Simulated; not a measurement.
Computed with an electronic-structure code on PBE0-D4/def2-TZVP structures; ΔE is electronic, products minus reactants. CBS: MP2 limit from def2 TZ/QZ plus the TZ coupled-cluster correction, frozen cores. def2 core potentials past Kr. For I outer-core shells are correlated without core-valence functions, which leaves a few kJ/mol of doubt a bond. One conformer a species, not always the lowest.

Consider the redistribution: `C=N[SiH](C)[SiH3]` + `O[SiH](F)I` → `C[SiH]([SiH3])I` + `C=N[SiH](O)F`.

| level | ΔE (eV) |
| --- | --- |
| MP2/def2-QZVPP | -0.30 |
| MP2/CBS(def2) | -0.31 |

(1) What does CCSD(T)/CBS give? (An estimate is asked.)

Largest T1 diagnostic among the species: 0.013.

Answers

(1) Computed: -0.30 eV. The listed levels differ from it by 0.00, -0.01 eV.

In def2-TZVPP, CCSD(T) changes the Hartree–Fock value by +0.07 eV (the triples alone add +0.01 eV) and MP2 changes it by +0.07 eV. From PBE to PBE0 (25 % exact exchange), in def2-TZVPP and without D4, ΔE moves by −0.05 eV.

CCSD(T)/CBS has its own doubt, a few kJ/mol and more with outer-core shells, so smaller differences from it don't rank the levels.

Wall times of runs on species here (6 to 14 atoms): PBE0-D4/def2-TZVPP single point (4 runs), 3 to 7 s each on 2 to 4 threads; PBE0-D4/def2-TZVP vibrational analysis (2 runs), 99 s to 5.1 min each on 2 threads. They ran on various Arm Neoverse and Intel Xeon processors. The hosts were shared, and the program was a development build.
